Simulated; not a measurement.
The gradient vanishes at this geometry of Ge2Cl2 (point group C2v).

```xyz
4

Ge     0.0000     0.0000     0.0526
Ge     0.0000     0.0000     2.3847
Cl     1.7304     0.0000    -1.2186
Cl    -1.7304     0.0000    -1.2186
```
Charge 0, spin multiplicity 1.

Problem. Minimum or saddle, according to PBE0-D3(BJ)/def2-TZVP, restricted as run?

Solution. Minimum. Vibrational wavenumbers (cm⁻¹): 43, 79, 131, 269, 427, 440. The finite-difference Hessian keeps the D3 coordination weights fixed. Another start of this set ends 120.5 kJ/mol lower at this level (three-dimensional, 5 bonds (2 Cl with 2 neighbours, 2 Ge with 3 neighbours); C2v). The multiplicity was held at 1; other spin states were not compared, and one may lie lower.
